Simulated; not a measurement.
Program: an electronic-structure code.

The input (input.yaml):

```yaml
crystal:
  lattice:
    - [-2.29, -3.966396, 0.0]
    - [3.435, -1.983198, 0.0]
    - [0.0, 0.0, 7.17686]
  atoms:
    - { symbol: Be, position: [0.75026004, 0.49436772, 0.00247718] }
    - { symbol: Be, position: [0.49906641, 0.33230469, 0.25094196] }
    - { symbol: Be, position: [0.75023428, 0.5074063, 0.49723766] }
    - { symbol: Be, position: [0.49255003, 0.33685808, 0.75372981] }
    - { symbol: Be, position: [0.49906454, -0.00193736, -0.00015299] }
    - { symbol: Be, position: [0.25023045, 0.82944703, 0.24735938] }
    - { symbol: Be, position: [0.49252268, -0.00647587, 0.49709644] }
    - { symbol: Be, position: [0.25026389, 0.82951939, 0.75065137] }
    - { symbol: Be, position: [0.25025365, 0.50095692, 0.00343352] }
    - { symbol: Be, position: [0.001433, 0.332305, 0.25094215] }
    - { symbol: Be, position: [0.25026178, 0.5008861, 0.50013802] }
    - { symbol: Be, position: [0.00793515, 0.33688725, 0.75368713] }
    - { symbol: Be, position: [0.00144211, -0.0019431, -0.00016948] }
    - { symbol: Be, position: [0.75023783, 0.83594966, 0.24831384] }
    - { symbol: Be, position: [0.00794128, -0.00644616, 0.49707917] }
    - { symbol: Be, position: [0.75024204, 0.82291104, 0.75358031] }
    - { symbol: H, position: [0.75032214, 0.16504651, 0.62534002] }
basis:
  ecutwfc: 420.0
kpoints:
  mp_grid: { grid: [5, 6, 4] }
hamiltonian:
  xc: pbe
  dispersion: d3bj
scf:
  occupations: { method: fermi_dirac, width: 0.15 }
  lower_state_search: "off"
  max_iter: 5
neb:
  images: 5
  f_tol: 0.05
  initial_path: idpp
  max_iterations: 8
  final_atoms:
    - { symbol: Be, position: [0.74992269, 0.50877841, 0.00313413] }
    - { symbol: Be, position: [0.49898212, 0.33375766, 0.24947195] }
    - { symbol: Be, position: [0.75004754, 0.49586926, 0.49791705] }
    - { symbol: Be, position: [0.49223349, 0.33809548, 0.74675876] }
    - { symbol: Be, position: [0.49227199, -0.00470123, 0.00326074] }
    - { symbol: Be, position: [0.25011496, 0.83088545, 0.25305085] }
    - { symbol: Be, position: [0.49898635, -0.00039718, 0.50058914] }
    - { symbol: Be, position: [0.25026866, 0.83064949, 0.7497227] }
    - { symbol: Be, position: [0.25027183, 0.50276113, 0.00032418] }
    - { symbol: Be, position: [0.00124083, 0.33375824, 0.24948794] }
    - { symbol: Be, position: [0.25011561, 0.50255612, 0.4969794] }
    - { symbol: Be, position: [0.00768341, 0.33839562, 0.74676171] }
    - { symbol: Be, position: [0.00764506, -0.00500813, 0.00325977] }
    - { symbol: Be, position: [0.75004692, 0.8374231, 0.25213121] }
    - { symbol: Be, position: [0.00123684, -0.00039847, 0.50057453] }
    - { symbol: Be, position: [0.74992236, 0.82445979, 0.74687846] }
    - { symbol: H, position: [0.75185405, 0.16683218, 0.87527366] }
  order_check: true
```

Launched with:

```bash
$ dft run input.yaml --threads 2 --pin off --max-ram 5120MiB --backend cpu --events-out ev --progress --plain --runs-dir out
```

Task: Is this a sound run?

Result: The run was cut off at its time limit.

```
NEB end point (image 0): max|allowed force component| = 5.450e-3 eV/Å (the criterion of neb.relax_end_points is 1.000e-2)
NEB end point (image 6): max|allowed force component| = 1.481e-2 eV/Å (the criterion of neb.relax_end_points is 1.000e-2)
NEB iter   1: max|band force component| = 1.381e0 eV/Å  barrier→ = 0.6746 eV  barrier← = 0.6745 eV  Δτ_max = 0.0627 Å  (35 SCF iters)
NEB iter   2: max|band force component| = 8.268e-1 eV/Å  barrier→ = 0.5537 eV  barrier← = 0.5536 eV  Δτ_max = 0.1441 Å  (25 SCF iters)
```

The PBE-D3(BJ) path search behind this (17 atoms in its input) was stopped at its time limit after 4.2 min of wall time on 2 threads of AMD EPYC 7R43 (Zen 3), with a peak memory of 1.2 GiB. The host was shared, so the time is rough. The program was a development build.
